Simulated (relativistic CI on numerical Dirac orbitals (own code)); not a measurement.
## Hyperfine structure of Pa¹¹⁺, mass number 231

Method of calculation: Dirac-Coulomb-Breit CI, separate exchange-only KLI orbitals for each configuration, model QED (radiative potential, 1s self-energy scaled to tabulated hydrogen-like ionisation energies), unscaled Slater integrals (own radial code, finite nucleus).

Configurations in the expansion (outside the closed core [Xe] 4f14): 5d¹⁰6s², 5d¹⁰6s6p, 5d¹⁰6s5f, 5d¹⁰6s6d, 5d¹⁰6s6f, 5d⁹6s²5f, 5d¹⁰6p6d, 5d¹⁰6s6g, 5d¹⁰5f6d, 5d¹⁰6s7s, 5d¹⁰6p², 5d⁹5f6p², 5d¹⁰5f², 5d⁹5f³, 5d¹⁰5f6p, 5d⁹5f²6p. Double excitations out of closed p, d and f shells are left out; levels of such configurations are missing from the list, as are those of other unlisted configurations, and high levels can miss mixing partners.

Nuclear spin I = 3/2, μ = 1.99 μN, Q = -1.72 b (tables of Stone and Pyykkö). The electronic factors are computed for point nuclear moments, without core polarisation or the Bohr-Weisskopf and QED corrections.

```csv
Level,E (eV),A (GHz),B (GHz)
5d¹⁰6s6p ³P°1,18.4997,229.8,6.72
5d¹⁰6s6p ³P°2,30.2157,97.75,-22.2
5d¹⁰6s6p ¹P°1,33.5539,-72.76,-17.6
5d¹⁰6s5f ³F°2,35.1804,-59.01,-1.49
5d¹⁰6s5f ³F°3,35.4529,37.99,-1.67
5d¹⁰6s5f ³F°4,36.0373,46.14,-2.04
5d¹⁰6s5f ¹F°3,37.3935,-20.79,-2.23
5d¹⁰6p² ¹D2,54.2608,29.94,-20.4
```

Levels with J = 0, under 50 % of one LS term, or S terms without an open s electron are left out. Small factors come from cancelling terms and can be off by tens of per cent or more.

At this charge transitions that keep the count of f electrons are usually good to a few per cent. Levels and lines within the n = 5 or 6 shells can be off by up to 10 % or somewhat more, and those that change n by about 2 %, since core polarisation is missing. Levels that differ in their count of f electrons can be misplaced by several ten thousand cm⁻¹, since the correlation energy of f electrons is missing or only estimated; rates across such gaps can be off by orders of magnitude.

Give the hyperfine levels of 5d¹⁰6s6p ³P°1 relative to its centre of gravity.

With K = F(F + 1) − I(I + 1) − J(J + 1), E = AK/2 + B[¾K(K + 1) − I(I + 1)J(J + 1)]/[2I(2I − 1)J(2J − 1)]: F = 1/2: -566.1, F = 3/2: -236.5, F = 5/2: 346.4 GHz.

LS names give the leading component of a level, which can be under half, so a name can repeat, a term be missing and a line seem to break the LS rules.

The calculation behind this took 3.4 s on one thread of Arm Neoverse N1. The host was shared, so the time is rough.
